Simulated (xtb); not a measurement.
I₄Zr, singlet, geometry from GFN2-xTB (such geometries of metal compounds can be far from the true shape).

The xtb input:
```
$ xtb mol.xyz --gfn 0 --chrg 0 --uhf 0 --json

# file mol.xyz
5

Zr    -0.00000000     0.00000000    -0.00000000
I      2.18545725    -0.64946479    -1.61123517
I      0.86527892     0.40345503     2.62347539
I     -1.19847694     2.33403420    -0.95396228
I     -1.85225923    -2.08802445    -0.05827794
```

Problem. What does this run give for the total energy, partial charges in atom order, HOMO-LUMO gap?

Solution. 
```yaml
total_energy: -15.8112 Eh
partial_charges_in_atom_order: Zr1 0.85, I2 -0.21, I3 -0.21, I4 -0.21, I5 -0.21
HOMO-LUMO gap: 3.41 eV
```
